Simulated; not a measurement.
The numbers below are computed, except where a source is named.
The seaborgium ion Sg1.5+, configuration [Rn] 5f14 6d3.5 7s1 (fractional occupations, a model configuration).

Code: a radial shooting solver on a logarithmic mesh with Libxc functionals. Model: scalar-relativistic Kohn-Sham, BLYP, spin-unpolarised, spherical densities, point nucleus.

Energy parts (eV):
| part | energy |
|---|---|
| total | -1103019.14 |
| kinetic | 1412615.25 |
| electron-nucleus | -2896946.37 |
| Hartree | 398085.28 |
| exchange-correlation | -16773.30 |

Orbitals (lengths in bohr, moments of r in powers of bohr):
orbital,occ.,eigenvalue (eV),<r^2>
1s,2,-166560.2,0.0001685
2s,2,-33027.18,0.002473
2p,6,-25613.27,0.002455
3s,2,-8712.020,0.01599
3p,6,-6719.725,0.01854
3d,10,-5391.705,0.01569
4s,2,-2412.300,0.07190
4p,6,-1767.448,0.08875
4d,10,-1261.428,0.09571
4f,14,-770.0545,0.08821
5s,2,-594.7366,0.2846
5p,6,-384.3521,0.3767
5d,10,-205.5921,0.4965
6s,2,-103.7813,1.294
6p,6,-52.7461,2.101
5f,14,-42.1021,0.8826
7s,1,-17.6061,8.422
6d,3.5,-15.2531,5.311

The highest occupied level is 6d at -15.253 eV. Summed over all electrons, <r^2> = 65.54 bohr^2, which gives a Langevin (diamagnetic) susceptibility term of -51.9 x 10^-6 cm^3/mol.

The run behind this took 0.36 s of wall time on one thread (processor not recorded).
